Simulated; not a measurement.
Am XCIV, configuration [He] (the NIST ground configuration). All-electron calculation, non-relativistic Kohn-Sham, r2SCAN, spin-unpolarised, spherical densities, point nucleus; meta-GGA in the generalised Kohn-Sham scheme; relativity is left out, which matters for an element this heavy. Program: a radial shooting solver on a logarithmic mesh with Libxc functionals.

Unscreened Slater integrals over Kohn-Sham orbitals (hartree). Empty in this configuration: 2s.

integral,value
"F0(1s,1s)",59.149
"F0(1s,2s)",19.759
"G0(1s,2s)",2.0625
"F0(2s,2s)",14.138

The calculation behind this needed 0.03 s (wall time) on one thread (processor not recorded).
